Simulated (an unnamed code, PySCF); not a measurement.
Se(SH)(SMe) (CH4S2Se), SMILES S(C)[Se]S. Atoms are numbered in the order given.

```xyz
8

Se     0.0351     0.1172     0.8481
S      0.3960     2.0095    -0.3083
H      1.7601     2.0077    -0.2206
S      0.2446    -1.5318    -0.6113
C     -1.3633    -1.5110    -1.4809
H     -2.2031    -1.6755    -0.7795
H     -1.3266    -2.3397    -2.2169
H     -1.4918    -0.5526    -2.0200
```
Charge 0, spin multiplicity 1.

Coordinates come from a PBE-D3(BJ)/def2-SVP optimisation. This is a generated structure with no PubChem entry under its InChIKey; it may be hypothetical. Other conformers were not sampled.

Vertical ionisation energy (IE) and electron affinity (EA) in eV. Rows of orbital energies are one-electron estimates. Where ΔSCF, EOM or ADC give a negative EA the extra electron is unbound and the value depends on the basis.

| level | IE | EA |
|---|---|---|
| −ε(HOMO), −ε(LUMO), M06-2X/def2-TZVP (PySCF) | 8.08 | 0.75 |
| −ε(HOMO), −ε(LUMO), PBE/def2-TZVP (PySCF) | 5.78 | 2.50 |
| ΔSCF, CAM-B3LYP/def2-SVPD (unnamed code), final states of multiplicity 2 and 2 | 9.08 | 0.19 |
| ΔSCF, PBE/def2-SVPD (unnamed code), final states of multiplicity 2 and 2 | ___ | ___ |

Q: Complete the blanks. (Estimate from the structure and the level; the computed values follow.)

A: 
- ΔSCF, PBE/def2-SVPD (unnamed code), final states of multiplicity 2 and 2, IE: 8.65
- ΔSCF, PBE/def2-SVPD (unnamed code), final states of multiplicity 2 and 2, EA: 0.26

Q: What vertical singlet–triplet gap does ΔSCF give with CAM-B3LYP/def2-SVPD (unnamed code) and with PBE/def2-SVPD (unnamed code)? (The exact figures need the calculation; the answer reports its results.)

A: 3.35 and 3.01 eV (triplet above singlet where positive).
